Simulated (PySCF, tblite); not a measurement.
Isomers of C6H7FSi, one GFN2-xTB conformer each. Single-point energies are computed at PBE0/pcSseg-1 (PySCF, gas phase, no added dispersion term), electronic only.

Question: Rank them by PBE0/pcSseg-1 energy, lowest first (kcal/mol).
A. `FCC#CC1=CC[SiH2]1`
B. `Fc1ccccc1[SiH3]`
C. `C#C[Si@@H]1C(F)=C[C@@H]1C`
D. `[CH:1]#[C:2][Si@@H:3]1[C@@H:4]([F:5])[C@@H:6]1[CH:7]=[CH2:8]` with C4–C6–C7–C8 151°
E. `[F:1][CH2:2][SiH2:3][C:4]#[C:5][C:6]1=[CH:7][CH2:8]1` with F1–C2–Si3–C4 178°

Answer: B (0.0), C (64.8), A (69.5), D (85.7), E (97.7).

As drawn, the lowest has an aromatic ring, which the highest lacks; the highest has a three-membered ring, a C≡C bond and a C=C bond outside aromatic rings, which the lowest lacks. GFN2-xTB itself gives, in the same order: 0.0, 81.0, 69.1, 97.2, 95.9. Both levels put the same isomer lowest; measured from each level's own lowest isomer, the values differ by up to 16.2 kcal/mol (C#C[Si@@H]1C(F)=C[C@@H]1C: 81.0 against 64.8).

Question: Which frontier levels, dipoles and rotational constants go with these structures?

Answer: 
| SMILES | HOMO (eV, PBE0/pcSseg-1) | LUMO (eV) | dipole (D) | A, B, C (MHz) |
| --- | --- | --- | --- | --- |
| Fc1ccccc1[SiH3] | -7.35 | -0.78 | 1.66 | 2906, 1470, 987.4 |
| C#C[Si@@H]1C(F)=C[C@@H]1C | -7.40 | -0.72 | 2.03 | 2035, 1456, 1014 |
| FCC#CC1=CC[SiH2]1 | -6.84 | -0.93 | 2.22 | 4986, 648.8, 582.2 |
| C#C[Si@@H]1[C@@H](F)[C@@H]1C=C | -6.61 | -0.81 | 2.09 | 1825, 1356, 874.9 |
| FC[SiH2]C#CC1=CC1 | -7.09 | -1.69 | 2.43 | 6449, 503.3, 488.7 |

Question: What happens when harmonic zero-point energies from GFN2-xTB frequencies are added?

Answer: 
```
                        SMILES  ZPE (kcal/mol)  electronic (kcal/mol)  with ZPE (kcal/mol)
               Fc1ccccc1[SiH3]            64.8                    0.0                  0.0
     C#C[Si@@H]1C(F)=C[C@@H]1C            66.0                   64.8                 66.0
             FCC#CC1=CC[SiH2]1            64.4                   69.5                 69.1
C#C[Si@@H]1[C@@H](F)[C@@H]1C=C            65.1                   85.7                 86.0
             FC[SiH2]C#CC1=CC1            63.3                   97.7                 96.2
```

The zero-point energies span 2.7 kcal/mol. The order is unchanged.

Wall-clock times with 15 atoms in the input: PBE0/pcSseg-1 NMR shielding in PySCF (5 runs), 23 to 55 s each. They ran on one thread of various Arm Neoverse processors. The times give a sense of scale. The hosts were shared with other jobs, which can slow a run.
